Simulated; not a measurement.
ClMg, charge +1, singlet, geometry from GFN2-xTB (such geometries of metal compounds can be far from the true shape), with bond 2-1 at 2.4 times its length.

The program was given this input:
Input:
```yaml
crystal:
  periodic: [false, false, false]
  atoms:
    - {symbol: Mg, position_ang: [-0.00000000, -0.00000000, -1.21073878]}
    - {symbol: Cl, position_ang: [0.00000000, 0.00000000, 3.74616823]}
basis:
  gaussian:
    orbitals: 6-31G
hamiltonian:
  xc: hf
total_charge: 1
magnetization: {spin_polarized: false}
correlation: {active_space: {window: {electrons: 4, orbitals: 6}}}
```

Q: Estimate the number of basis functions that CASSCF(4,6)/6-31G run with an electronic-structure code returns for this input.

A: 26

Q: What total energy does CASSCF(4,6)/6-31G give?

A: -658.8037 Eh
